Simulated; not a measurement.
One start relaxed at several levels (unnamed code in def2-TZVP with def2 ECPs; correlated levels with the program's default frozen cores; r2SCANh unrestricted, CAM-B3LYP unrestricted, MP2 restricted, CCSD(T) restricted): [SrF]+, multiplicity 1.

```xyz
2

Sr    -0.5416    -0.5114    -0.7497
F      0.5416     0.5114     0.7497
```
Charge +1, spin multiplicity 1.

MP2 started from a stationary point reached with r2SCANh/def2-TZVP with def2 ECPs; CCSD(T) started from a stationary point reached with r2SCANh/def2-TZVP with def2 ECPs. Bonds are judged by distance (1.2 times the sum of covalent radii, 1.32 for bridging hydrogen, 1.5 where pieces are held stiffly; atoms across a flat four-ring of two O, N, S or halogen bridges, and doubly bridged s-block atoms, are not joined).

```csv
level,first stationary point,lowering from it (kcal/mol),final structure,point group,F–Sr bonds (Å),lowest mode (cm⁻¹),"rough cost (core-s, shared machine)"
r2SCANh,minimum,0.0,same bonds,C∞v,2.006,586,20
CAM-B3LYP,minimum,0.0,same bonds,C∞v,2.014,580,20
MP2,minimum,0.0,same bonds,C∞v,2.031,561,10 (from a pre-relaxed start)
CCSD(T),minimum,0.0,same bonds,C∞v,?,?,90 (from a pre-relaxed start)
```

Q: Estimate the withheld CCSD(T) entries.

A: 
- CCSD(T), F–Sr bonds (Å): 2.034
- CCSD(T), lowest mode (cm⁻¹): 560

No other multiplicity that converged ends lower. Spin–orbit coupling is left out, which matters for heavy atoms.
r2SCANh, CAM-B3LYP: At the end point <S²> = 0.00.
CCSD(T): Frozen orbitals beyond the core potentials: 1.
